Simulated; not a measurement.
Task: These are the eigenvalues of the occupied orbitals of an atom or ion with whole-number occupations (hartree). All-electron calculation, Dirac Kohn-Sham, exchange-only B88, spin-unpolarised, spherical densities, finite nucleus; Fermi nuclear charge, rms radius of each element as measured or else 0.836 A^(1/3) + 0.57 fm. Program: a radial shooting solver on a logarithmic mesh with Libxc functionals.

orbital  eigenvalue
1s1/2     -3717.177
2s1/2     -680.5879
2p1/2     -655.5787
2p3/2     -548.6545
3s1/2     -168.9352
3p1/2     -157.4823
3p3/2     -133.2217
3d3/2     -114.5361
3d5/2     -109.4794
4s1/2     -41.94569
4p1/2     -36.85941
4p3/2     -30.72066
4d3/2     -22.46720
4d5/2     -21.32485
4f5/2     -10.53405
4f7/2     -10.25387
5s1/2      -9.54238
5p1/2      -7.67006
5p3/2      -6.35018
5d3/2      -3.63697
5d5/2      -3.45210
6s1/2      -2.37274
6p1/2      -1.85916
6p3/2      -1.64142

Which element is it, and in what charge state? The configuration may be excited. Open shells, if any, are shared by 2j + 1.

Result: Z = 87, francium, charge +4: Fr4+ in [Hg] 6p3. The list shows which subshells hold electrons but not how many an open one holds; the 1s level, -3717.2 hartree, gives Z - s = 86.2 by -(Z - s)^2/2, which with screening and relativity narrows Z to a few neighbours, and the depths of the outer levels then fix element, charge and occupations together.

The run behind this took 0.22 s (wall time) on one thread (processor not recorded).
